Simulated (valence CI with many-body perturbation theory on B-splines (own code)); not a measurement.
# Rn⁵⁵⁺: electric-dipole lines

Calculated by valence CI with perturbative core correlation (CI+MBPT): three valence electrons over a frozen Dirac-Fock core [Ar] 3d10, a basis of 11 s, 11 p, 9 d, 7 f, 5 g, 2 h, 1 i functions for each j, with the one-electron correlation potential Σ1, the two-electron term Σ2, the three-electron term Σ3, Breit, model QED; selected CI, second order for the rest (own B-spline code, finite nucleus).

No measured spectrum was set against this ion. As an estimate, large intervals hold to a few tenths of a per cent, small ones and those within an open d or f shell to about a per cent.

Lines 1 to 50 of 278 in falling wavelength, among levels below 71.530 Ry, chosen from the strongest by gf and those to the six lowest levels. Wavelengths and rates use the calculated energies. Electric multipoles are in the length gauge, E1 and E2 with the static RPA response of the core. Weak lines are less certain than strong ones. Lines between different terms over intervals too small for the method are left out, as are lines whose strength nearly cancels. The highest levels of a list are the least certain.

Levels are named by their leading jj configuration (3d3/2^4 stands for four electrons in 3d with j = 3/2), which in mixed levels can hold well under half, so a name can repeat and another be missing. Letters in brackets count levels of one name in rising energy.

```tsv
λ vac (nm)	Upper	Lower	A (s⁻¹)	S (a.u.) with core polarisation	S without
13.78	(4s^2 4p3/2) J=3/2	(4s 4p1/2^2) J=1/2	5.33e+07	2.75e-04	2.90e-04
11.48	(4p1/2 4p3/2 4d3/2) J=7/2	(4s 4p3/2 4d3/2) J=5/2 [b]	1.18e+10	7.07e-02	7.48e-02
11.08	(4s 4p1/2 4d3/2) J=5/2	(4s^2 4d3/2) J=3/2	1.91e+10	7.68e-02	8.12e-02
11.06	(4s 4p1/2 4p3/2) J=3/2 [a]	(4s^2 4p3/2) J=3/2	4.08e+09	1.09e-02	1.15e-02
10.78	(4p1/2 4p3/2 4d5/2) J=9/2	(4s 4p3/2 4d5/2) J=7/2 [b]	1.00e+10	6.20e-02	6.56e-02
10.45	(4p1/2 4p3/2 4d5/2) J=7/2 [b]	(4s 4p3/2 4d5/2) J=5/2 [b]	2.13e+10	9.62e-02	1.02e-01
10.33	(4p1/2 4p3/2^2) J=5/2	(4s 4p3/2^2) J=3/2	1.84e+10	6.02e-02	6.37e-02
10.20	(4p1/2^2 4d3/2) J=3/2	(4s 4p1/2 4d3/2) J=3/2 [b]	2.11e+10	4.42e-02	4.67e-02
10.20	(4s 4p1/2 4f5/2) J=7/2	(4s^2 4f5/2) J=5/2	2.96e+10	1.24e-01	1.31e-01
10.17	(4s 4p1/2 4d5/2) J=7/2	(4s^2 4d5/2) J=5/2	2.79e+10	1.16e-01	1.22e-01
10.09	(4s 4p1/2 4p3/2) J=5/2	(4s^2 4p3/2) J=3/2	2.37e+10	7.21e-02	7.62e-02
10.02	(4s 4p1/2 4f7/2) J=9/2	(4s^2 4f7/2) J=7/2	3.54e+10	1.76e-01	1.86e-01
10.00	(4p1/2^2 4d3/2) J=3/2	(4s 4p1/2 4d3/2) J=1/2	1.87e+10	3.70e-02	3.91e-02
9.970	(4p1/2 4p3/2 4d3/2) J=5/2 [b]	(4s 4p3/2 4d3/2) J=5/2 [b]	1.19e+10	3.51e-02	3.71e-02
9.899	(4p1/2 4p3/2 4d5/2) J=9/2	(4s 4p3/2 4d5/2) J=7/2 [a]	1.52e+10	7.28e-02	7.69e-02
9.795	(4s 4p1/2 4f7/2) J=7/2 [b]	(4s^2 4f7/2) J=7/2	2.98e+10	1.11e-01	1.17e-01
9.783	(4p1/2 4p3/2 4d5/2) J=3/2 [b]	(4s 4p3/2 4d5/2) J=3/2 [b]	2.21e+10	4.08e-02	4.32e-02
9.782	(4p1/2 4p3/2 4d3/2) J=5/2 [a]	(4s 4p3/2 4d3/2) J=5/2 [a]	2.09e+10	5.79e-02	6.12e-02
9.758	(4p1/2 4p3/2 4d3/2) J=5/2 [a]	(4s 4p3/2 4d3/2) J=3/2 [a]	1.24e+10	3.40e-02	3.60e-02
9.744	(4s 4p1/2 4f5/2) J=5/2 [b]	(4s^2 4f5/2) J=5/2	2.89e+10	7.93e-02	8.38e-02
9.721	(4p1/2 4p3/2 4d5/2) J=1/2	(4s 4p3/2 4d5/2) J=3/2 [b]	3.86e+10	3.50e-02	3.70e-02
9.680	(4s 4p1/2 4f5/2) J=3/2	(4s^2 4f5/2) J=5/2	3.29e+10	5.89e-02	6.22e-02
9.673	(4s 4p1/2 4f7/2) J=5/2	(4s^2 4f7/2) J=7/2	3.34e+10	8.96e-02	9.46e-02
9.624	(4p1/2^2 4p3/2) J=3/2	(4s 4p1/2 4p3/2) J=3/2 [b]	2.65e+10	4.66e-02	4.93e-02
9.584	(4s 4p1/2 4d5/2) J=5/2 [b]	(4s^2 4d5/2) J=5/2	2.72e+10	7.10e-02	7.51e-02
9.577	(4s 4p1/2^2) J=1/2	(4s^2 4p1/2) J=1/2	5.46e+10	4.74e-02	5.00e-02
9.556	(4p1/2 4p3/2 4d3/2) J=3/2 [a]	(4s 4p3/2 4d3/2) J=3/2 [a]	2.31e+10	3.97e-02	4.20e-02
9.534	(4p1/2 4p3/2 4d5/2) J=5/2 [a]	(4s 4p3/2 4d5/2) J=3/2 [a]	2.74e+10	7.03e-02	7.43e-02
9.502	(4s 4p1/2 4d3/2) J=3/2 [b]	(4s^2 4d3/2) J=3/2	2.35e+10	3.97e-02	4.20e-02
9.498	(4p1/2^2 4d5/2) J=5/2	(4s 4p1/2 4d5/2) J=3/2	3.14e+10	7.95e-02	8.40e-02
9.464	(4p1/2 4p3/2 4d3/2) J=7/2	(4s 4p3/2 4d3/2) J=7/2	2.52e+10	8.44e-02	8.93e-02
9.430	(4s 4p1/2 4d5/2) J=3/2	(4s^2 4d5/2) J=5/2	3.59e+10	5.95e-02	6.28e-02
9.426	(4p1/2 4p3/2 4d5/2) J=3/2 [b]	(4s 4p3/2 4d5/2) J=1/2	2.78e+10	4.59e-02	4.85e-02
9.366	(4p1/2 4p3/2 4d5/2) J=7/2 [b]	(4s 4p3/2 4d5/2) J=7/2 [b]	1.16e+10	3.76e-02	3.98e-02
9.347	(4p1/2^2 4d5/2) J=5/2	(4s 4p1/2 4d5/2) J=5/2 [b]	3.87e+10	9.36e-02	9.89e-02
9.319	(4p1/2 4p3/2 4d5/2) J=5/2 [b]	(4s 4p3/2 4d5/2) J=7/2 [b]	2.34e+10	5.60e-02	5.92e-02
9.291	(4p1/2 4p3/2^2) J=1/2	(4s 4p3/2^2) J=1/2	5.94e+10	4.70e-02	4.97e-02
9.270	(4p1/2^2 4f5/2) J=5/2	(4s 4p1/2 4f5/2) J=3/2	4.03e+10	9.50e-02	1.00e-01
9.212	(4p1/2^2 4f5/2) J=5/2	(4s 4p1/2 4f5/2) J=5/2 [b]	5.03e+10	1.17e-01	1.23e-01
9.194	(4p1/2^2 4f7/2) J=7/2	(4s 4p1/2 4f7/2) J=5/2	5.16e+10	1.58e-01	1.67e-01
9.114	(4p1/2 4p3/2 4d5/2) J=3/2 [a]	(4s 4p3/2 4d5/2) J=5/2 [a]	5.42e+10	8.10e-02	8.56e-02
9.086	(4p1/2^2 4f7/2) J=7/2	(4s 4p1/2 4f7/2) J=7/2 [b]	5.62e+10	1.66e-01	1.76e-01
9.017	(4s 4p1/2 4p3/2) J=3/2 [b]	(4s^2 4p3/2) J=3/2	3.57e+10	5.16e-02	5.45e-02
9.006	(4p1/2 4p3/2 4d5/2) J=5/2 [a]	(4s 4p3/2 4d5/2) J=5/2 [a]	3.39e+10	7.33e-02	7.75e-02
8.900	(4p1/2^2 4f7/2) J=7/2	(4s 4p1/2 4f7/2) J=9/2	7.79e+10	2.17e-01	2.29e-01
8.864	(4s 4p1/2 4p3/2) J=1/2	(4s^2 4p3/2) J=3/2	4.38e+10	3.01e-02	3.18e-02
8.852	(4p1/2^2 4d5/2) J=5/2	(4s 4p1/2 4d5/2) J=7/2	8.03e+10	1.65e-01	1.74e-01
8.852	(4p1/2^2 4d3/2) J=3/2	(4s 4p1/2 4d3/2) J=5/2	8.85e+10	1.21e-01	1.28e-01
8.838	(4p1/2^2 4f5/2) J=5/2	(4s 4p1/2 4f5/2) J=7/2	8.08e+10	1.65e-01	1.74e-01
8.703	(4p1/2 4p3/2 4d5/2) J=7/2 [a]	(4s 4p3/2 4d5/2) J=9/2	6.60e+10	1.72e-01	1.82e-01
```

Run time: the run behind this took 96 s of wall time on one thread of Arm Neoverse V2. The host was shared with other jobs, which can slow a run.
